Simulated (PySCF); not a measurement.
Intended: C2H10AlNO2Si (SMILES C[SiH2][N](C)[Al]([OH])[OH]), singlet, at a GFN2-xTB geometry (such geometries of metal compounds can be far from the true shape), CASSCF(10,9)/STO-3G run with PySCF.

The PySCF input:
```python
from pyscf import gto, scf, mcscf
import numpy

mol = gto.M(
    atom='''
Si   -1.584107    0.553102    0.598880
C    -3.049979   -0.524402    0.039813
N    -0.084355   -0.307668    0.439308
C     0.007319   -1.578941    1.146988
Al    1.353952    0.256233   -0.520687
O     1.358172    1.677731   -1.360924
O     2.668809   -0.733334   -0.516062
H    -1.487915    1.761013   -0.226899
H    -1.784823    0.906165    2.018712
H    -3.971805    0.048929    0.044871
H    -3.196452   -1.376417    0.697602
H    -2.904292   -0.906470   -0.967084
H     0.999563   -2.006753    1.020317
H    -0.725713   -2.294863    0.765211
H    -0.175441   -1.442833    2.216829
H     0.907640    2.464288   -1.628398
H     3.545959   -1.008949   -0.736618
''',
    basis='sto-3g',
    charge=0,
    spin=0,
    verbose=4,
)

mf = scf.RHF(mol)
mf.kernel()
mc = mcscf.CASSCF(mf, 9, 10)
mc.fix_spin_(ss=0.0)
mc.max_cycle_macro = 1
mc.kernel()
occ = numpy.linalg.eigvalsh(mc.fcisolver.make_rdm1(mc.ci, mc.ncas, mc.nelecas))[::-1]
ss = mc.fcisolver.spin_square(mc.ci, mc.ncas, mc.nelecas)[0]
print('natural occupations', occ.round(4), ' <S^2>', round(ss, 4))
```

Output, abridged:

```
max_cycle_micro = 4
conv_tol = 1e-07
conv_tol_grad = None
orbital rotation max_stepsize = 0.02
orbital rotation threshold for CI restart = 0.01
augmented hessian ah_max_cycle = 30
augmented hessian ah_conv_tol = 1e-12
augmented hessian ah_linear dependence = 1e-14
augmented hessian ah_level shift = 1e-08
augmented hessian ah_start_tol = 2.5
augmented hessian ah_start_cycle = 3
augmented hessian ah_grad_trust_region = 3
kf_trust_region = 3
kf_interval = 4
ci_response_space = 4
ci_grad_trust_region = 3
with_dep4 0
natorb = False
canonicalization = True
sorting_mo_energy = False
ao2mo_level = 2
internal_rotation = False
******** <class 'pyscf.fci.addons.SpinPenaltyFCISolver'> ********
max. cycles = 50
conv_tol = 1e-08
davidson only = True
linear dependence = 1e-12
level shift = 0.001
max iter space = 12
nroots = 1
pspace_size = 400
spin = None
CASCI E = -806.794323296921  S^2 = 0.0000000
Set conv_tol_grad to 0.000316228
macro iter   1 ( 21 JK    4 micro), CASSCF E = -806.799371663634  dE = -5.04836671e-03  S^2 = 0.0000000
               |grad[o]|=0.0114  |grad[c]|=0.0703  |ddm|=0.0829  |maxRot[o]|=0.202
1-step CASSCF not converged,   1 macro ( 21 JK   4 micro) steps
CASSCF canonicalization
Density matrix diagonal elements [1.99644311e+00 1.99843611e+00 1.99308258e+00 1.99730888e+00
 1.99376958e+00 9.02552202e-03 8.97903679e-03 5.19133350e-04
 2.43605003e-03]
CASSCF energy = -806.799371663634
CASCI E = -806.799371663634  E(CI) = -18.2091848104711  S^2 = 0.0000000
natural occupations [1.9987e+00 1.9975e+00 1.9970e+00 1.9941e+00 1.9927e+00 9.5000e-03
 8.2000e-03 2.2000e-03 1.0000e-04]  <S^2> 0.0
```

Task: What went wrong, and how is it mended?

Result: max_cycle_macro is too small. The run doesn't converge: `1-step CASSCF not converged,   1 macro ( 21 JK   4 micro) steps`. Mend: leave the default.
```diff
 mc.fix_spin_(ss=0.0)
-mc.max_cycle_macro = 1
 mc.kernel()
```
The mended run converges to -806.84249 Eh.
